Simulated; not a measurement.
The gradient vanishes at this geometry of [LaF2]+ (point group C2v).

```xyz
3

La     0.6488     0.4260     0.1030
F     -0.8477     0.8724    -1.2441
F      0.1989    -1.2984     1.1411
```
Charge +1, spin multiplicity 1.

### Question
A frequency calculation with CAM-B3LYP/def2-TZVP with def2 ECPs, unrestricted follows. What does it show?

### Answer
Minimum. Modes (cm⁻¹): 125, 599, 616. No other multiplicity that converged ends lower. At this point <S²> = 0.00. Spin–orbit coupling is left out, which matters for heavy atoms.
